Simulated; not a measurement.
A set of 12 reactions (ligand exchange), with CCSD(T)/CBS values in kJ/mol:

```csv
reaction,ΔE
`NB[SiH2]O` + `[NH2][AlH2]` → `O[SiH2][NH][AlH2]` + `BN`,-99.4
`[SiH3]P` + `O[SiH2]O` → `O[SiH2]OP` + SiH₄,35.0
`[SiH3][SeH]` + `CSCS` → `CSCS[SiH3]` + H₂Se,1.4
`BC1=CC1F` + `N=C=N` → `BN=C=N` + `FC1C=C1`,-74.5
`[F][SnH2][CH2]Cl` + HI → `[F][SnH2][I]` + `CCl`,-134.8
`F[C@H]1O[Si@H]1[SiH3]` + `BOCO` → `BOCO[SiH3]` + `FC1O[SiH2]1`,-76.6
`[SiH3][SiH2]BCl` + CH₃SH → `CS[SiH2]BCl` + SiH₄,-49.5
`B[SiH2][SiH2]CF` + `N[SiH2][SiH3]` → `BN[SiH2][SiH3]` + `FC[SiH2][SiH3]`,-144.0
`O[SiH](O)C[SiH](O)F` + `C[NH][GeH3]` → `C[N]([GeH3])[SiH](O)F` + `C[SiH](O)O`,-51.2
`O[SiH]([SiH3])[SeH]` + `N[SiH3]` → `O[SiH]([SiH3])N[SiH3]` + H₂Se,-0.7
`C[Se][GeH2][BH][InH2]` + H₂Te → `[InH2][BH][TeH]` + `C[Se][GeH3]`,-53.3
`S[SiH2][GaH2]` + `N=C=N` → `N=C=N[SiH2][GaH2]` + H₂S,-13.5
```

Isolated molecules relaxed with PBE0-D4/def2-TZVP; ΔE leaves out vibrations. CCSD(T)/CBS adds triple-zeta CCSD(T) − MP2 to the extrapolated MP2 energy (def2 sets, frozen cores). This one scheme is used for every species. Functionals use def2-TZVPP. B3LYP here is the variant with VWN-RPA as its local correlation; programs differ in this. def2 core potentials past Kr. For Ga, Ge, I, In, Se, Sn, Te outer-core shells are correlated without core-valence functions, which leaves a few kJ/mol of doubt a bond. Scalar relativity is left out up to krypton. Each species was taken in one conformer, which may not be the lowest. Close contacts that the SMILES don't draw, and that count in the energies: F···B 1.84 Å in `B[SiH2][SiH2]CF`; In···Se 2.97 Å in `C[Se][GeH2][BH][InH2]`.

Give the mean, mean absolute and largest difference (level minus CCSD(T)/CBS, kJ/mol) for: PBE0-D4, B3LYP-D4, ωB97M-V, B2PLYP, PBE, B3LYP, HF/def2-TZVPP, MP2/def2-TZVPP, SCS-MP2/def2-TZVPP, CCSD/def2-TZVPP, MP2/def2-QZVPP, SCS-MP2/def2-QZVPP, MP2/CBS(def2), CCSD/CBS(def2). (Best estimate.)

The program gave:
| level | mean | mean absolute | largest |
| --- | --- | --- | --- |
| PBE0-D4 | 5.4 | 6.9 | 18.5 |
| B3LYP-D4 | -2.0 | 3.1 | -7.4 |
| ωB97M-V | -0.8 | 2.5 | -4.8 |
| B2PLYP | -3.1 | 4.1 | -16.5 |
| PBE | 9.4 | 11.6 | 26.8 |
| B3LYP | -1.7 | 6.0 | -19.7 |
| HF/def2-TZVPP | -13.7 | 15.9 | -37.4 |
| MP2/def2-TZVPP | -3.6 | 4.6 | -10.2 |
| SCS-MP2/def2-TZVPP | -5.7 | 6.8 | -12.3 |
| CCSD/def2-TZVPP | -1.7 | 4.2 | 9.9 |
| MP2/def2-QZVPP | -3.9 | 4.2 | -8.9 |
| SCS-MP2/def2-QZVPP | -5.9 | 6.1 | -12.6 |
| MP2/CBS(def2) | -3.4 | 4.4 | -9.5 |
| CCSD/CBS(def2) | -1.4 | 2.0 | -5.1 |

The largest T1 diagnostic in the set is 0.017, for `N=C=N` (customary mark 0.02).

CCSD(T)/CBS is a level of theory with its own doubt, and the functionals carry their triple-zeta basis error, so these figures describe this set and don't rank the functionals.

Wall times of runs on species here (2 to 14 atoms): PBE0-D4/def2-TZVPP single point (45 runs), 0.25 to 12 s each on 2 to 4 threads, plus one NVIDIA H100 GPU for 4 of the runs; wB97M-V/def2-TZVPP single point (45 runs), 0.7 to 21 s each on 2 to 4 threads, plus one NVIDIA H100 GPU for 4 of the runs; CCSD(T)/def2-QZVPP single point (13 runs), 2.6 to 77 s each on 2 to 4 threads, plus one NVIDIA H100 GPU for 2 of the runs; PBE0-D4/def2-TZVP vibrational analysis (36 runs), 1.5 s to 3.7 min each on 2 to 4 threads, plus one NVIDIA H100 GPU for 2 of the runs. They ran on various AMD EPYC, Arm Neoverse and Intel Xeon processors (where recorded). Some hosts and some GPUs were shared, and the program was a development build.
